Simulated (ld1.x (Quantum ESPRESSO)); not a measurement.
## Pseudopotential generation for Sb: PAW, PBE, scalar-relativistic.

```json
{"Element": "Sb (Z = 51)", "Generator": "ld1.x (Quantum ESPRESSO) 7.5", "Type": "PAW", "Functional": "PBE", "Relativity": "scalar-relativistic", "Frozen core": "[Kr]", "Valence charge": "15", "Reference configuration": "4d10 5s1.75 5p3.25", "Partial waves": "5s (bound): rcut 1.60, rcutus 2.00 bohr; 5s channel at -0.65 Ry: rcut 1.60, rcutus 2.00 bohr; 5p (bound): rcut 1.80, rcutus 2.55 bohr; 5p channel at 1 Ry: rcut 1.80, rcutus 2.55 bohr; 4d (bound): rcut 1.30, rcutus 1.70 bohr; 4d channel at -1.25 Ry: rcut 1.30, rcutus 1.70 bohr", "Local potential": "all-electron potential smoothed inside 2.96 bohr (lloc = -1)", "Core correction": "Bessel-smoothed model core inside 1.30 bohr", "Augmentation charge": "PSQ, radius 1.35 bohr"}
```

All-electron outer shells of the reference configuration (PBE, scalar-relativistic, ld1.x):

| shell | level (eV) | outermost node (bohr) | outermost maximum (bohr) |
| --- | --- | --- | --- |
| 4s | -149.21 | 0.39 | 0.73 |
| 4p | -102.16 | 0.39 | 0.76 |
| 4d | -33.86 | 0.38 | 0.84 |
| 5s | -13.04 | 0.95 | 1.90 |
| 5p | -4.98 | 1.04 | 2.32 |

Q: Estimate the cutoffs (Ry, on a coarse ladder) from which the occupation-weighted sum of valence levels, in a spherical-Bessel basis at the reference potential, stays within 10 and 1 mRy of its value at 400 Ry.

A: 50 Ry and 90 Ry.

Q: What does a ghost test show?

A: No extra level below or beside the all-electron valence levels (s, p, d, f tested).

Q: Is the overlap operator S = 1 + Σ q|β⟩⟨β| positive definite (Bessel basis up to 400 Ry)?

A: Yes: its lowest eigenvalue is 0.48 (d channel).

Q: Which valence shell sets the plane-wave cutoff?

A: 4d: its level needs 50 Ry to come within 1 mRy, against 10 Ry for 5s.

Its largest configuration-test error is -1.8 meV (4d10 5s2 5p2). Test run stopped at test 3 of 7 (negative rho).

The run behind this needed 1.1 s of wall time on one thread (processor not recorded).
